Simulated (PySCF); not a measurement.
Compound: C3H9NOSi2.
Numbering: `[CH2:1]=[N:2][Si@H:3]1[CH2:4][CH2:5][SiH2:6][O:7]1`

NICS = −σ at a ghost point: NICS(0) at the centroid of the ring atoms, NICS(1) 1 Å to either side along the normal of their mean plane, zz for the tensor component along that normal. Level: GIAO PBE0/pcSseg-1 (PySCF, non-relativistic, gas phase) on the PBE0-D3(BJ)/def2-SVP geometry, one conformer.

Ring bond lengths (Å), with Mayer bond orders in brackets: Si3–C4 1.888 (0.91), C4–C5 1.546 (1.01), C5–Si6 1.896 (0.91), Si6–O7 1.682 (0.91), O7–Si3 1.672 (0.94).

Task: What do the NICS probes read (ppm)?

Result: 
```
            ring                                                      type  NICS(0)  NICS(1), two faces  NICS(1)zz, two faces  rms pucker (Å)  centre to ring atoms, mean (Å)
Si3–C4–C5–Si6–O7  5-membered ring with O and 2 Si; formal bonds all single     -4.5         -2.1 / -2.8           -1.9 / -2.5            0.15                            1.46
```

Task: What do they say, and how far can they be read as aromaticity?

Result: 
- Si3–C4–C5–Si6–O7: mean NICS(1)zz -2.2 ppm, near zero. Si3, C4, C5, Si6 have four or more neighbours; no verdict on aromaticity is drawn.

Task: What field does 1 T along the ring normal induce along that normal at the second NICS(1) probe listed for ring Si3–C4–C5–Si6–O7, 1 Å off the ring?

Result: NICSzz × B0 = -2.5 ppm × 1 T = -2 μT, against the applied field.

Task: List the ring angles and the Hirshfeld charges of the ring atoms.

Result: 
- Si3–C4–C5–Si6–O7: Si3 100.7° (+0.434 e), C4 107.7° (-0.162 e), C5 106.7° (-0.160 e), Si6 100.0° (+0.404 e), O7 115.5° (-0.319 e); sum 530.7° against 540° for a flat convex ring.

Task: How do the values depend on the level or the medium?

Result: 
```json
{"level": "PBE0/pcSseg-1, gas", "NICS(0), Si3–C4–C5–Si6–O7": "-4.5", "mean NICS(1)zz, Si3–C4–C5–Si6–O7": "-2.2"}
{"level": "WP04/pcSseg-1, gas", "NICS(0), Si3–C4–C5–Si6–O7": "-4.1", "mean NICS(1)zz, Si3–C4–C5–Si6–O7": "-1.5"}
{"level": "PBE0/pcSseg-1, IEF-PCM acetonitrile", "NICS(0), Si3–C4–C5–Si6–O7": "-4.6", "mean NICS(1)zz, Si3–C4–C5–Si6–O7": "-2.2"}
{"level": "PBE0/pcSseg-1, IEF-PCM methanol", "NICS(0), Si3–C4–C5–Si6–O7": "-4.6", "mean NICS(1)zz, Si3–C4–C5–Si6–O7": "-2.2"}
```

The geometry is the same throughout; the continuum's cavity takes Bondi-type radii × 1.2.

Wall time of the runs with 16 atoms in the input: WP04/pcSseg-1 NMR shielding, 43 s; PBE0/pcSseg-1 NMR shielding (3 runs), 47 to 60 s each. They ran on one thread of Arm Neoverse N1. This isn't a like-for-like benchmark. The machines were shared, so the times are rough.
